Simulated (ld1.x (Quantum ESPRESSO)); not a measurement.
**Debugging a pseudopotential input (No, ld1.x (Quantum ESPRESSO) 7.5)**

Command:

```bash
ld1.x < No.in > No.out
```

Input:

```
&input
   title='No', zed=102., rel=1, dft='PBE', iswitch=3, xmin=-4.5,
   config='[Rn] 5f13.5 6d0.5 7s2 7p0',
   nld=4, rlderiv=3.55, eminld=-7.0, emaxld=5.0, deld=0.02
 /
 &inputp
   pseudotype=1, tm=.true., lloc=0,
   nlcc=.true., new_core_ps=.true., rcore=0.45,
   file_pseudopw='No.pp', file_wfcaegen='ae.wfc', file_wfcncgen='nc.wfc'
 /
4
6P  2  1   6.00   0.00  1.60  1.60  0.0
6D  3  2   0.50   0.00  3.25  3.25  0.0
5F  4  3  13.50   0.00  0.85  0.85  0.0
6S  1  0   2.00   0.00  1.30  1.30  0.0
 &test
   configts(1)='5f13.5 6s2 6p6 6d0.5 7s2 7p0'
 /
```

This is an input that runs to its end, with one change: mesh start xmin=-4.5. The unchanged file is no sound one. ld1.x takes every shell without a wave as core, so the model core holds the 7s electrons as well and exchange and correlation see them twice. This cancels in the reference configuration, but the file is broken for other ones, and its errors say nothing about a proper core correction.

Problem. How does the run end?

Solution. The program runs through. The occupied levels of the test differ from the all-electron ones by at most 0.00491 Ry (unchanged input: 0.00492 Ry).

```
     ------------------- End of pseudopotential generation -------------------

     Computing logarithmic derivative in   3.55657
     Computing logarithmic derivative in   3.55657
     Computing the partial wave expansion
       no projector for channel:   0
     R is outside the sphere for l=    1 j= 0.00
     R is outside the sphere for l=    2 j= 0.00
     R is outside the sphere for l=    3 j= 0.00

     ---------------------- Testing the pseudopotential ----------------------

     No
     scalar relativistic calculation

     atomic number is102.00   valence charge is 24.00
     dft =PBE   lsd =0 sic =0 latt =0  beta=0.20 tr2=1.0E-14
     mesh =1099 r(mesh) =  99.48702 xmin = -4.50 dx = 0.01250

     n l     nl             e AE (Ry)        e PS (Ry)    De AE-PS (Ry)
     4 3     5F   1(13.50)       -0.62874       -0.62811       -0.00063
     1 0     6S   1( 2.00)       -4.88625       -4.88632        0.00007
     2 1     6P   1( 6.00)       -2.02887       -2.02889        0.00002
     3 2     6D   1( 0.50)       -0.06516       -0.06516       -0.00000
     2 0     7S   1( 2.00)       -0.34604       -0.35095        0.00491
     3 1     7P   1( 0.00)       -0.07492       -0.07545        0.00053

     eps = 6.9E-15  iter = 13

     Etot =  -73175.226305 Ry,  -36587.613153 Ha, -995599.673314 eV
     Etotps =  -679.744417 Ry,    -339.872208 Ha,   -9248.393933 eV

     Ekin =     309.287632 Ry,     154.643816 Ha,    4208.072611 eV
     Encl =    -825.652360 Ry,    -412.826180 Ha,  -11233.572634 eV
     Ehrt =     385.159247 Ry,     192.579623 Ha,    5240.358514 eV
     Ecxc =    -321.871282 Ry,    -160.935641 Ha,   -4379.281890 eV
     (Ecc =    -270.147511 Ry,    -135.073756 Ha,   -3675.544133 eV)
     Epseu=    -226.667653 Ry,    -113.333827 Ha,   -3083.970534 eV

     ---------------------- End of pseudopotential test ----------------------
```

Of two timed runs behind this, the shorter took 1.2 s of wall time and the longer 4.5 s, on one thread (processor not recorded).
